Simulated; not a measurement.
Someone proposes this structure and relaxes it. CH4F2Si2, drawn as C=[Si](F)[SiH2]F.

```xyz
9

F      2.3823     0.1364     1.3637
F     -0.5067     2.3927    -0.1006
C     -1.8681    -0.1756    -0.0200
Si    -0.4503     0.7085    -0.0454
Si     1.5195    -0.3426    -0.0035
H     -2.8251     0.3338    -0.0396
H     -1.8310    -1.2588     0.0162
H      1.2959    -1.7953     0.0409
H      2.2835     0.0010    -1.2119
```
Charge 0, spin multiplicity 1.

Calculation: B3LYP (VWN5)/def2-TZVP, restricted as run.

After 9 energy evaluations the energy has fallen by 0.319 eV and the intended bonds are there. The end point (C1): minimum.

Final geometry:
Bond lengths (Å): F1–Si5 1.608, F2–Si4 1.604, C3–Si4 1.697, C3–H6 1.082, C3–H7 1.084, Si4–Si5 2.335, Si5–H8 1.478, Si5–H9 1.478; angles (°): Si4–C3–H6 125.5, Si4–C3–H7 118.6, H6–C3–H7 115.9, F2–Si4–C3 121.6, F2–Si4–Si5 113.2, C3–Si4–Si5 125.1, F1–Si5–Si4 110.4, F1–Si5–H8 108.8, F1–Si5–H9 107.5, Si4–Si5–H8 107.6, Si4–Si5–H9 111.4, H8–Si5–H9 111.2.

Another start of this set ends 0.72 eV lower at this level (F[SiH](F)C=[SiH2]; C1). Bonds are judged by distance (1.2 times the sum of covalent radii, 1.32 for bridging hydrogen, 1.5 where pieces are held stiffly; atoms across a flat four-ring of two O, N, S or halogen bridges, and doubly bridged s-block atoms, are not joined).
